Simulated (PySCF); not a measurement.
Isomers of C4H11AlF3N, mass 157.066 u with the commonest isotopes. The calculation used PySCF, PBE0-D3(BJ)/def2-SVP geometry optimisation, gas phase. One conformer each, none proved a minimum here; rigid rotors.

Question: Order these by out-of-plane moment Σ m c² = (Ia + Ib − Ic)/2, smallest first.
A. Al(NH2tBu)F3 (`CC(C)(C)[NH2]->[Al]([F])([F])[F]`)
B. Al(NMe2Et)F3, `CC[N](C)(C)->[Al]([F])([F])[F]`
C. `[CH3:1][N+:2]([CH3:3])([AlH3-:4])[CH2:5][C:6]([F:7])([F:8])[F:9]` with C1–N2–C5–C6 -60°

Answer: C (99.60 u·Å²), A (124.83 u·Å²), B (131.52 u·Å²).

Question: Order these by dipole moment, largest first.
A. Al(NH2tBu)F3, `CC(C)(C)[NH2]->[Al]([F])([F])[F]`
B. `CC[N](C)(C)->[Al]([F])([F])[F]` (Al(NMe2Et)F3)
C. `[CH3:1][N+:2]([CH3:3])([AlH3-:4])[CH2:5][C:6]([F:7])([F:8])[F:9]` with C1–N2–C5–C6 -60°

Answer: A (6.79 D), B (6.14 D), C (3.30 D).

Question: Order these by rotational constant C, largest first.
A. `CC(C)(C)[NH2]->[Al]([F])([F])[F]` (Al(NH2tBu)F3)
B. `[CH3:1][N+:2]([CH3:3])([AlH3-:4])[CH2:5][C:6]([F:7])([F:8])[F:9]` with C1–N2–C5–C6 -60°
C. Al(NMe2Et)F3 (`CC[N](C)(C)->[Al]([F])([F])[F]`)

Answer: C (1044 MHz), A (821.6 MHz), B (766.6 MHz).

```tsv
SMILES	point group	Ia (u·Å²)	Ib (u·Å²)	Ic (u·Å²)	κ	μa (D)	μb (D)	μc (D)
CC(C)(C)[NH2]->[Al]([F])([F])[F]	near Cs	257.94	606.85	615.14	-0.98	6.44	0.04	2.14
CC[N](C)(C)->[Al]([F])([F])[F]	C1	322.56	424.76	484.27	-0.44	5.49	2.75	0.16
C[N+](C)([AlH3-])CC(F)(F)F	near Cs	220.07	638.35	659.23	-0.97	2.32	2.34	0.02
```

Timing: 3 timed runs behind this (PBE0-D3(BJ)/def2-SVP geometry optimisation; inputs of 20 atoms) took 1.8 to 2.3 min of wall time each, on 1 to 2 threads of various AMD EPYC and Intel Xeon processors. The hosts were shared, so the times are rough.
